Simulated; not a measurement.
Species: Ba3+. Configuration: [Kr] 4d10 5s2 5p4.5 5d0.5 (fractional occupations, a model configuration). Calculated with a radial shooting solver on a logarithmic mesh with Libxc functionals: non-relativistic Kohn-Sham, LDA (Slater exchange, Perdew-Wang correlation), spin-polarised, spherical densities, point nucleus; open shells are filled with parallel spins first (spin-orbit coupling, left out, can overturn this in heavy ions); relativity is left out, which matters for an element this heavy.

Unscreened Slater integrals over Kohn-Sham orbitals (eV). They are taken over the spin-up orbitals.

integral     value
F0(5d,5d)   10.168
F2(5d,5d)   5.4479
F4(5d,5d)   3.6694
F0(5d,5p)   11.363
F2(5d,5p)   5.7490
G1(5d,5p)   6.8509
G3(5d,5p)   4.2867
F0(5d,5s)   11.716
G2(5d,5s)   4.7114
F0(5d,4d)   13.064
F2(5d,4d)   2.8294
F4(5d,4d)   1.2290
G0(5d,4d)  0.65596
G2(5d,4d)  0.78951
G4(5d,4d)  0.65063
F0(5p,5p)   13.305
F2(5p,5p)   7.2304
F0(5p,5s)   13.955
G1(5p,5s)   9.5789
F0(5p,4d)   16.549
F2(5p,4d)   4.7836
G1(5p,4d)   1.3743
G3(5p,4d)   1.3416
F0(5s,5s)   14.742
F0(5s,4d)   18.050
G2(5s,4d)   1.8625
F0(4d,4d)   30.831
F2(4d,4d)   15.690
F4(4d,4d)   10.477

Derived for the open shells (J is the average intra-shell exchange parameter used in DFT+U). 5p: J = F2/5 = 1.446 eV. 5d: Racah B = F2/49 - 5 F4/441 = 0.06958 eV, C = 35 F4/441 = 0.2912 eV, C/B = 4.19, F4/F2 = 0.674, J = (F2 + F4)/14 = 0.6512 eV.

The run behind this needed 0.17 s of wall time on one thread (processor not recorded).
